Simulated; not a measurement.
The thulium ion Tm+, 68 electrons, occupied as [Xe] 4f13 6s1. Calculated with a radial shooting solver on a logarithmic mesh with Libxc functionals: Dirac Kohn-Sham, PBE, spin-unpolarised, spherical densities, point nucleus; open shells fill j = l - 1/2 first.

X-ray form factor f0, the Fourier transform of the density (f0(0) = 68):

sin(theta)/lambda (1/angstrom),f0 (electrons)
0.05,67.088
0.1,64.742
0.15,61.643
0.2,58.223
0.25,54.707
0.3,51.250
0.4,44.928
0.5,39.600
0.6,35.141
0.8,28.113
1,23.048
1.25,18.905
1.5,16.330
2,12.840

Cost: the run behind this took 0.26 s of wall time on one thread (processor not recorded).
